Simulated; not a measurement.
Reactions of `C[NH][InH2]`.

Calculated with an electronic-structure code (gas phase, PBE0-D4/def2-TZVP geometries, no zero-point term in ΔE). CCSD(T)/CBS is the MP2 limit (def2-TZVPP, def2-QZVPP) plus CCSD(T) − MP2 in def2-TZVPP, frozen cores. This one scheme is used for every species. def2 core potentials past Kr. For Ga, Ge, In, Se, Sn outer-core shells are correlated without core-valence functions, which leaves a few kJ/mol of doubt a bond. Scalar relativity is left out up to krypton. Each species was taken in one conformer, which may not be the lowest.

Order these by ΔE at CCSD(T)/CBS, lowest first. (Best estimate.)
A. `C[NH][InH2]` + `C[SeH]` → `C[Se][InH2]` + CH₃NH₂
B. `C[NH][InH2]` + `C[CH2][SnH]([F])[Cl]` → `C[CH2][InH2]` + `C[NH][SnH]([F])[Cl]`
C. `C[NH][InH2]` + H₂O → `[OH][InH2]` + CH₃NH₂
D. `C[NH][InH2]` + `CCCCCl` → `CC(C)CCCl` + `[NH2][InH2]`
E. `C[NH][InH2]` + `C[Se][GaH2]` → `C[NH][InH][CH3]` + `[GaH2][SeH]`
F. `C[NH][InH2]` + `CB(C)N` → `[NH2][InH2]` + `CNB(C)C`
G. `C[NH][InH2]` + `NC[O][GeH3]` → `NC[O][InH2]` + `C[NH][GeH3]`

A (-94.6 kJ/mol), D (-47.8 kJ/mol), E (-35.3 kJ/mol), C (-15.8 kJ/mol), F (-5.4 kJ/mol), G (+5.1 kJ/mol), B (+44.3 kJ/mol).

Largest T1 diagnostic: 0.017, for `[OH][InH2]`.

Wall-clock times of runs on species here: PBE0-D4/def2-TZVP vibrational analysis (16 runs), 0.8 s to 7.5 min each. They ran on 2 to 4 threads of various AMD EPYC, Arm Neoverse and Intel Xeon processors (where recorded). Some shared hosts; development build.
